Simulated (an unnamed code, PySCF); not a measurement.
C4H9, charge +1, singlet, at a GFN2-xTB geometry (a state made from the parent by changing its charge). Base run: CASSCF(6,6)/STO-3G in PySCF.

The PySCF input:
```python
from pyscf import gto, scf, mcscf
import numpy

mol = gto.M(
    atom='''
C    -0.33367369    1.40776016   -0.05849622
C     0.00000000    0.00000000   -0.00000000
C     1.36861445   -0.41050607    0.23436692
C    -1.03494076   -0.99725409   -0.17587071
H     0.27397490    1.90194921   -0.82483171
H    -0.01490138    1.90370246    0.86516777
H    -1.38693174    1.60583294   -0.23873802
H     2.06448671    0.41586491    0.35245699
H     1.70398747   -1.06581064   -0.57731686
H     1.41511119   -1.06405738    1.11268261
H    -1.54464795   -0.83876845   -1.13285064
H    -0.67755497   -2.02169785   -0.11371898
H    -1.83352424   -0.83701520    0.55714883
''',
    basis='sto-3g',
    charge=1,
    verbose=4,
)

mf = scf.RHF(mol)
mf.kernel()
mc = mcscf.CASSCF(mf, 6, 6)
mc.fix_spin_(ss=0.0)
mc.kernel()
occ = numpy.linalg.eigvalsh(mc.fcisolver.make_rdm1(mc.ci, mc.ncas, mc.nelecas))[::-1]
ss = mc.fcisolver.spin_square(mc.ci, mc.ncas, mc.nelecas)[0]
print('natural occupations', occ.round(4), ' <S^2>', round(ss, 4))
```

Programs used: unnamed code, PySCF; a row that names a program was run with it.

Variants of this job, named by their change:

```tsv
change	ΔE vs base (kcal/mol)	natural occupations	<S^2> of the state	outcome
base	0.000	1.99 1.98 1.98 0.01 0.01 0.01	0.00	converged
state_average = 2 states	-	-	-	not converged
correction = SC-NEVPT2	-106.4	1.99 1.98 1.98 0.01 0.01 0.01	0.00	converged
orbitals = fixed (CASCI); correction = SC-NEVPT2	-103.3	2.00 2.00 2.00 0.00 0.00 0.00	0.00	converged
solver = newton	…	…	0.00	converged
orbitals = fixed (CASCI)	…	2.00 2.00 2.00 0.00 0.00 0.00	0.00	converged
conv_tol = 1e-5	0.001	1.99 1.98 1.98 0.01 0.01 0.01	0.00	converged
active space = 6 electrons, 8 orbitals	…	…	0.00	converged
start = MP2 natural orbitals	0.000	1.99 1.98 1.98 0.01 0.01 0.01	0.00	converged
code = unnamed	0.013	-	-	converged
active space = 8 electrons, 9 orbitals	-19.80	1.99 1.98 1.98 1.97 0.02 0.02 0.02 0.01 0.01	0.00	converged
```

Task: Complete the blanks.

Result: 
- solver = newton, ΔE vs base (kcal/mol): 14.42
- solver = newton, natural occupations: 1.99 1.99 1.99 0.01 0.01 0.00
- orbitals = fixed (CASCI), ΔE vs base (kcal/mol): 23.53
- active space = 6 electrons, 8 orbitals, ΔE vs base (kcal/mol): -3.23
- active space = 6 electrons, 8 orbitals, natural occupations: 1.98 1.98 1.98 0.01 0.01 0.01 0.01 0.00

Active orbitals are taken around the Fermi level unless the row says otherwise; CASSCF can end in different local minima, and two programs can end on different orbitals. State-averaged rows give the lowest state.
